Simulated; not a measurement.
`[CH3][SnH2][NH][SiH3]` + `C=N` → `C=[N][SnH2][CH3]` + `N[SiH3]`  (ligand exchange at the Sn–N bond)

Calculated with an electronic-structure code (gas phase, PBE0-D4/def2-TZVP geometries, no zero-point term in ΔE). CCSD(T)/CBS adds triple-zeta CCSD(T) − MP2 to the extrapolated MP2 energy (def2 sets, frozen cores). This one scheme is used for every species. Functionals use def2-TZVPP. B3LYP here is the variant with VWN-RPA as its local correlation; programs differ in this. def2 core potentials past Kr. For Sn outer-core shells are correlated without core-valence functions, which leaves a few kJ/mol of doubt a bond. Each species was taken in one conformer, which may not be the lowest.

```json
{"level": "PBE-D4", "ΔE (kcal/mol)": "2.3", "difference from CCSD(T)/CBS": "-1.8"}
{"level": "r2SCAN-D4", "ΔE (kcal/mol)": "2.6", "difference from CCSD(T)/CBS": "-1.5"}
{"level": "PBE0-D4", "ΔE (kcal/mol)": "3.2", "difference from CCSD(T)/CBS": "-0.9"}
{"level": "B3LYP-D4", "ΔE (kcal/mol)": "3.0", "difference from CCSD(T)/CBS": "-1.1"}
{"level": "ωB97X-V", "ΔE (kcal/mol)": "3.6", "difference from CCSD(T)/CBS": "-0.5"}
{"level": "ωB97M-V", "ΔE (kcal/mol)": "3.5", "difference from CCSD(T)/CBS": "-0.6"}
{"level": "B2PLYP", "ΔE (kcal/mol)": "2.6", "difference from CCSD(T)/CBS": "-1.5"}
{"level": "PBE", "ΔE (kcal/mol)": "1.5", "difference from CCSD(T)/CBS": "-2.6"}
{"level": "r2SCAN", "ΔE (kcal/mol)": "2.4", "difference from CCSD(T)/CBS": "-1.7"}
{"level": "PBE0", "ΔE (kcal/mol)": "2.5", "difference from CCSD(T)/CBS": "-1.6"}
{"level": "B3LYP", "ΔE (kcal/mol)": "1.8", "difference from CCSD(T)/CBS": "-2.3"}
{"level": "HF/def2-TZVPP", "ΔE (kcal/mol)": "3.8", "difference from CCSD(T)/CBS": "-0.3"}
{"level": "MP2/def2-TZVPP", "ΔE (kcal/mol)": "3.6", "difference from CCSD(T)/CBS": "-0.5"}
{"level": "SCS-MP2/def2-TZVPP", "ΔE (kcal/mol)": "3.8", "difference from CCSD(T)/CBS": "-0.3"}
{"level": "CCSD/def2-TZVPP", "ΔE (kcal/mol)": "4.3", "difference from CCSD(T)/CBS": "0.2"}
{"level": "CCSD(T)/def2-TZVPP", "ΔE (kcal/mol)": "4.1", "difference from CCSD(T)/CBS": "0.0"}
{"level": "HF/def2-QZVPP", "ΔE (kcal/mol)": "3.9", "difference from CCSD(T)/CBS": "-0.2"}
{"level": "MP2/def2-QZVPP", "ΔE (kcal/mol)": "3.6", "difference from CCSD(T)/CBS": "-0.5"}
{"level": "SCS-MP2/def2-QZVPP", "ΔE (kcal/mol)": "3.8", "difference from CCSD(T)/CBS": "-0.3"}
{"level": "HF/CBS(def2)", "ΔE (kcal/mol)": "3.9", "difference from CCSD(T)/CBS": "-0.2"}
{"level": "MP2/CBS(def2)", "ΔE (kcal/mol)": "3.6", "difference from CCSD(T)/CBS": "-0.5"}
{"level": "CCSD/CBS(def2)", "ΔE (kcal/mol)": "4.3", "difference from CCSD(T)/CBS": "0.2"}
{"level": "CCSD(T)/CBS", "ΔE (kcal/mol)": "4.1", "difference from CCSD(T)/CBS": "0"}
```

Largest T1 diagnostic among the species: 0.013.

From PBE to PBE0 (25 % exact exchange), in def2-TZVPP and without D4, ΔE moves by +0.9 kcal/mol. The D4 term adds +1.1 kcal/mol with B3LYP and +0.7 kcal/mol with PBE0; it sums over pairs of atoms, weighted by their polarisabilities, and B3LYP, whose exchange is more repulsive, gets the larger term.

CCSD(T)/CBS has its own doubt, a few kJ/mol and more with outer-core shells, so smaller differences from it don't rank the levels.

Wall-clock times of runs on species here (5 to 13 atoms): PBE0-D4/def2-TZVPP single point (4 runs), 0.6 to 4.1 s each on 2 to 4 threads; B3LYP-D4/def2-TZVPP single point (4 runs), 0.85 to 6.5 s each on 2 to 4 threads; B97M-V/def2-TZVPP single point (3 runs), 2 to 14 s each on 2 to 4 threads; PBE0-D4/def2-TZVP vibrational analysis (3 runs), 11 s to 3.5 min each on 2 to 4 threads; MP2/def2-QZVPP single point (2 runs), 18 to 31 s each on 4 threads; CCSD(T)/def2-TZVPP single point (4 runs), 2.5 s to 5.6 min each on 2 to 4 threads. They ran on Arm Neoverse V1 or Arm Neoverse V2 (where recorded). Some hosts were shared, so the times are rough. The program was a development build.
